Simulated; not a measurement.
Total energies of W2(Me)6 (C6H18W2) from the program at revPBE-D4/def2-TZVP, gas phase (1 Eh = 27.2114 eV = 2625.5 kJ/mol). The reference geometry is relaxed at r2SCAN-D4/def2-SVP.

| state | geometry | energy (Eh) |
| --- | --- | --- |
| charge 0 singlet | reference | -373.89028 |
| charge 1 doublet | reference | -373.62484 |
| charge -1 doublet | reference | -373.88467 |

In the def2 sets W takes a core potential; there is no spin–orbit coupling.

Problem. Work out the vertical ionisation energy to the doublet.

Solution. E(charge 1 doublet) − E(charge 0 singlet) = -373.62484 − (-373.89028) = 0.26544 Eh = 7.22 eV. For comparison, −ε of the highest occupied level is 4.68 eV at this level, 2.54 eV less.

Problem. Work out the vertical electron affinity, to the doublet.

Solution. E(charge 0 singlet) − E(charge -1 doublet) = -373.89028 − (-373.88467) = -0.00561 Eh = -0.15 eV; negative, so the extra electron isn't bound. The basis lacks diffuse functions, which makes affinities too small.

Problem. Give the fundamental gap IE − EA, the Mulliken electronegativity (IE + EA)/2 and the hardness (IE − EA)/2.

Solution. From the values in Eh: IE − EA = 0.26544 − (-0.00561) = 0.27105 Eh = 7.38 eV; (IE + EA)/2 = 3.54 eV; (IE − EA)/2 = 3.69 eV. The HOMO–LUMO gap of the same run is 2.93 eV, 4.45 eV smaller than the fundamental gap.

The restricted singlet is unstable towards broken spin symmetry in Hartree–Fock (as tested in another run); at revPBE-D4/def2-TZVP this wasn't settled. At revPBE-D4/def2-TZVP the highest occupied level of the charge -1 doublet lies above zero (up to 2.42 eV). By energy differences it is unbound by 0.15 eV (vertical, to the charge 0 singlet, at revPBE-D4/def2-TZVP) and held by the finite basis.

Timing: 3 timed runs behind this (revPBE-D4/def2-TZVP single point; inputs of 26 atoms) took 8 to 50 s of wall time each, on 4 threads of Arm Neoverse V2. Launch command: `dft run in.yaml --threads 4 --pin off --events-out ev --progress --plain --max-ram 6963MiB`. The hosts were shared, so the times are rough. The program was a development build.
